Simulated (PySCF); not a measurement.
**Finite-field polarisability of C+ (carbon, charge +1)**

[He] 2s2 2p1, 2P determinant. Computed with PySCF 2.14 in dyall-av2z (11s7p2d, 42 functions), with the non-relativistic Hamiltonian (point nucleus). Frozen: 1s2. Energy changes in a uniform field (μhartree):

```csv
axis,F (au),HF,MP2,CCSD,CCSD(T)
x,0.0056,-99.803,-89.078,-87.437,-87.548
x,0.0112,-399.192,-356.493,-349.806,-350.245
y,0.0057,-99.805,-94.103,-90.149,-90.171
y,0.0114,-399.271,-376.495,-360.700,-360.792
```

By symmetry the remaining axis equals x.

(1) Derive α along x at CCSD(T) from the two fields.

(2) And the mean polarisability at each level?

A double-zeta set is small for polarisabilities.

Answers

(1) With ΔE = −αF²/2 − γF⁴/24, α = −(16 ΔE(F) − ΔE(2F))/(6F²) = 5.583 bohr³.

(2) The components xx, yy, zz at CCSD(T) are 5.583, 5.550, 5.583, the third axis being equal by symmetry to one of the two computed. Means: HF 6.291, MP2 5.717, CCSD 5.567, CCSD(T) 5.572 bohr³.
